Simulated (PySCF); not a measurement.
Telling isomers of C₅H₁₀N₂OSi apart by NMR

All values are calculated (PySCF 2.14.0 with density-fitted response routines): coordinates at the PBE0-D3(BJ)/def2-SVP level, PBE0/pcSseg-1 with gauge-including orbitals. Isolated molecule, fast rotation and ring inversion assumed for equivalent nuclei, one conformer, no relativistic terms.

References, each an isolated molecule treated in the same way: TMS for 1H and 13C. Where no couplings were computed, multiplicities follow the n + 1 count of equivalent neighbours, and m marks all less simple cases (inequivalent or close neighbours, rings, F or P nearby). Shifts are as computed. Against solution values, carbons near 30 ppm lie about +2 ppm off and those near 130 ppm about +5 ppm. Of 1211 compounds with measured shifts, 218 miss one by over three times the rms of a fit or turn the order of signals round; such compounds aren't used in these exercises. OH and NH positions are gas-phase values without hydrogen bonding to other molecules.

(1) Tabulate the signals of `COc1cccn1[SiH2]N`, `COCc1cncn1[SiH3]` and their relative energies.

(2) What is the quickest way to tell COc1cccn1[SiH2]N from COCc1cncn1[SiH3]?

Results:

(1) 
```tsv
SMILES	carbon types	δC	δH	E rel. (kcal/mol)
COc1cccn1[SiH2]N	1×C 3×CH 1×CH3	156.3, 115.2, 114.7, 87.5, 55.6	6.22 (m, 1H), 6.18 (m, 1H), 5.28 (m, 1H), 5.12 (s, 2H), 3.68 (s, 3H), 0.86 (br s, 2H)	0.0
COCc1cncn1[SiH3]	1×C 2×CH 1×CH2 1×CH3	145.9, 136.9, 135.4, 66.6, 56.1	7.36 (m, 1H), 7.13 (m, 1H), 4.88 (s, 3H), 4.54 (s, 2H), 3.11 (s, 3H)	19.1
```

Energies are electronic energies at PBE0/pcSseg-1 on these geometries, without zero-point or thermal terms, each for the one conformer computed, which needn't be the lowest.

(2) Both give the same number of carbon signals, but DEPT or the intensities differ. The first has an aromatic CH at 87.5 ppm, the second an sp3 CH2 bonded to O, on an aromatic ring at 66.6 ppm. Their most deshielded carbons lie at 156.3 and 145.9 ppm. In the proton spectra the most deshielded non-exchanging signals are 6.22 (m, 1H) and 7.36 (m, 1H).

Run times: of two timed runs behind this (PBE0/pcSseg-1 NMR shielding; inputs of 19 atoms), the shorter needed 83 s of wall time and the longer 85 s, on one thread of AMD EPYC or Arm Neoverse N1. The hosts were shared with other jobs.
